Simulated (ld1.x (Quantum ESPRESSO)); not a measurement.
Sm (Z = 62) PAW: all-electron and pseudo phase curves

```json
{
  "Element": "Sm (Z = 62)",
  "Generator": "ld1.x (Quantum ESPRESSO) 7.5",
  "Type": "PAW",
  "Functional": "PBE",
  "Relativity": "fully relativistic",
  "Frozen core": "[Kr] 4d10 4f5",
  "Valence charge": "11",
  "Reference configuration": "5s2 5p6 5d1 6s1 6p0 (charge +1)",
  "Partial waves": "5s (bound): rcut 2.40, rcutus 2.55 bohr; 6s (bound): rcut 2.40, rcutus 2.55 bohr; 5p (bound): rcut 2.10, rcutus 2.85 bohr; 6p (bound, empty): rcut 2.10, rcutus 2.85 bohr; 5d (bound): rcut 2.80, rcutus 3.75 bohr; 5d channel at -0.3 Ry: rcut 2.80, rcutus 3.75 bohr",
  "Local potential": "all-electron potential smoothed inside 3.40 bohr (lloc = -1)",
  "Core correction": "a·sin(br)/r model core inside 2.45 bohr",
  "Augmentation charge": "PSQ, inside the norm-conserving radii"
}
```

Open shells are filled in proportion to 2j + 1 (rel_dist='average').

The phase is arctan(r·u′/u) with u = r·R(r), unwrapped; energies in Ry, scanned from -6 to 5 Ry. A pole is an energy at which the radial function vanishes at the test radius. The pseudo phase is shifted by a multiple of π to meet the all-electron one at the reference energy, and phase errors are pseudo minus all-electron; the curves can meet again beyond the range given. Levels narrower than the energy grid can be missing from the lists of poles.

| channel | radius (bohr) | reference energy (Ry) | poles, all-electron | poles, pseudo | unbroken range about the reference energy with phases within 0.05 rad | phase error 1 Ry above the reference energy (rad) |
| --- | --- | --- | --- | --- | --- | --- |
| p1/2 | 4.07 | -0.43 | -2.55, 0.61, 4.45 | -2.55, 0.60, 4.03 | below 1.8 | -0.002 |
| p3/2 | 4.07 | -0.41 | -2.27, 0.77, 4.70 | -2.27, 0.76, 4.14 | below 1.9 | -0.002 |
| d3/2 | 4.07 | -0.64 | -0.48, 2.05 | -0.48, 1.91 | below 0.6 | -0.008 |
| d5/2 | 4.07 | -0.62 | -0.45, 2.09 | -0.45, 2.01 | below 3.2 | -0.004 |

The ghost test of this file was not conclusive.

Phases in the p3/2 channel:

```tsv
E (Ry)	all-electron	pseudo
-6.00	1.464	1.464
-5.48	1.458	1.458
-4.96	1.451	1.451
-4.44	1.443	1.443
-3.92	1.432	1.432
-3.40	1.419	1.419
-2.88	1.399	1.398
-2.36	1.315	1.315
-1.84	-1.787	-1.787
-1.32	-1.864	-1.864
-0.80	-2.071	-2.071
-0.28	-3.570	-3.570
0.24	-4.542	-4.543
0.76	-4.711	-4.713
1.28	-4.808	-4.814
1.80	-4.934	-4.965
2.32	-5.410	-5.903
2.84	-7.377	-7.572
3.36	-7.692	-7.756
3.88	-7.783	-7.828
4.40	-7.832	-7.878
4.92	-7.869	-7.930
```

Timing: the calculation behind this needed 2 s of wall time on one thread (processor not recorded).
